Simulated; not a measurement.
Species: the americium ion Am37+. Configuration: [Kr] 4d10 4f12.

Method: scalar-relativistic Kohn-Sham, SCAN, spin-polarised, spherical densities, finite nucleus; open shells are filled with parallel spins first (spin-orbit coupling, left out, can overturn this in heavy ions); meta-GGA in the generalised Kohn-Sham scheme; Fermi nuclear charge, rms radius 5.9048 fm; computed with a radial shooting solver on a logarithmic mesh with Libxc functionals.

Energy parts (Ry):
total: -59320.9215
kinetic: 70867.6187
electron-nucleus: -145475.8562
Hartree: 16189.7485
exchange-correlation: -902.4324

Orbitals (lengths in bohr, moments of r in powers of bohr):
orbital,occ.,eigenvalue (Ry),<1/r>
1s down,1,-9321.762,130.0
1s up,1,-9321.761,130.0
2s up,1,-1843.398,30.71
2s down,1,-1843.383,30.71
2p up,3,-1531.206,25.18
2p down,3,-1531.192,25.18
3s up,1,-539.3236,11.31
3s down,1,-539.1409,11.32
3p up,3,-452.8486,9.773
3p down,3,-452.6345,9.777
3d up,5,-381.4568,9.024
3d down,5,-381.2677,9.027
4s up,1,-204.2276,5.026
4s down,1,-203.8480,5.022
4p up,3,-175.2281,4.427
4p down,3,-174.8733,4.423
4d up,5,-147.4801,4.040
4d down,5,-147.1257,4.036
4f up,7,-119.3565,3.742
4f down,5,-118.9546,3.739

The highest occupied level is 4f down at -1618.5 eV. Summed over all electrons, <r^2> = 3.893 bohr^2, which gives a Langevin (diamagnetic) susceptibility term of -3.08 x 10^-6 cm^3/mol. The electron density at the nucleus is 8.731e+06 e/bohr^3 (large components only). The spin density at the nucleus is -54.48 e/bohr^3 (1s -0.05, 2s -14.65, 3s -96.37, 4s 56.58). For comparison, the ionisation energy in NIST's Atomic Spectra Database is 1570 eV (theoretical). In exact Kohn-Sham theory the highest level is minus the ionisation energy; the functional's error, spin-orbit coupling or QED terms that a run lacks, the filling of open shells and the uncertainty of a tabulated value can all part the two. Spin moment in Bohr magnetons: 2.

Empty levels of this run are not shown, since the potential may be unsettled where no density lies.

The calculation behind this took 0.19 s of wall time on one thread (processor not recorded).
